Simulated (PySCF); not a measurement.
Work out the structure from these simulated measurements.

Elements present: C, F, H and O. Monoisotopic mass: 112.0324 u.

* 1H NMR: chemical shifts (computed TMS as zero) by class: 7.54 (1 H), 6.93 (1 H), 6.84 (1 H), 6.46 (1 H), 4.38 (1 H) ppm [GIAO PBE0/pcSseg-1]
* NMR, other nuclei: isotropic shieldings of nuclei other than C and H, by class: 207 (1 O), 285 (1 F) ppm [GIAO PBE0/pcSseg-1]
* 13C NMR: chemical shifts (computed TMS as zero) by class: 173.6 (1 C), 164.9 (1 C), 136.7 (1 C), 115.3 (1 C), 112.1 (1 C), 105.8 (1 C) ppm [GIAO PBE0/pcSseg-1]
* Rotational structure: rotational constants A, B, C: 3.776, 1.805, 1.221 GHz [GFN2-xTB]
* Dipole: 0.90 D [PBE0/pcSseg-1]

Electronic properties: PySCF, gas phase, density fitting. Levels stand in brackets. The structure is a single GFN2-xTB conformer in the gas phase; no vibrational or solvent corrections. NMR classes are plain means over equivalent atoms (diastereotopic ones count apart unless rotation or inversion swaps them), as if these changed places fast.

Task: Which formula fits the mass and the elements?

Result: C6H5FO (calculated 112.0324). No other formula that holds each of these elements comes within 0.0003 u with a fitting electron parity and a possible valence count.

Task: What is the compound? Reason from the data.

Result: Numbering: `[OH:1][c:2]1[cH:3][cH:4][cH:5][c:6]([F:7])[cH:8]1`. Its formula, C6H5FO, gives 4 degrees of unsaturation: 1 ring and 3 π bonds in the structure found (Kekulé form). 6 carbons fall into 6 classes; from least to most shielded: aromatic C–F carbon [C6] (173.6 ppm), aromatic carbon bearing oxygen [C2] (164.9 ppm), aromatic CH carbon [C4] (136.7 ppm), aromatic CH carbon [C3] (115.3 ppm), aromatic CH carbon [C5] (112.1 ppm), aromatic CH carbon [C8] (105.8 ppm). Hydrogen classes from least to most shielded: 1 H on an aromatic CH carbon, C4 (7.54 ppm), 1 H on an aromatic CH carbon, C3 (6.93 ppm), 1 H on an aromatic CH carbon, C5 (6.84 ppm), 1 H on an aromatic CH carbon, C8 (6.46 ppm), 1 H on a phenol-type oxygen, O1 (4.38 ppm). The other shieldings belong to: 207 ppm, phenol-type oxygen [O1]; 285 ppm, aryl fluorine [F7]. The optimised geometry has point group Cs and is an asymmetric top. Structure: `Oc1cccc(F)c1`. Computed isomers that give other values at the same levels: `Oc1ccccc1F` (13C chemical shifts (computed TMS as zero) by class: 160.0 (1 C), 152.1 (1 C), 130.5 (1 C), 124.5 (1 C), 122.3 (1 C), 121.3 (1 C) ppm); `Oc1ccc(F)cc1` (rotational constant A: 5.683 GHz; this holds for the one conformer computed); `C#C/C=C(/F)OC=C` (13C chemical shifts (computed TMS as zero) by class: 174.4 (1 C), 148.0 (1 C), 102.2 (1 C), 91.9 (1 C), 79.1 (1 C), 68.9 (1 C) ppm). The assignments are read from this structure; whether some other isomer fits the data as well wasn't checked.

Shape of the structure used: `[OH:1][c:2]1[cH:3][cH:4][cH:5][c:6]([F:7])[cH:8]1`: H–O1–C2–C3 180°.

Time and hardware: 4 timed runs behind this (inputs of 13 atoms) took 15 to 28 s of wall time each, on one thread of Arm Neoverse V1 (where recorded). Some hosts were shared, so the times are rough.
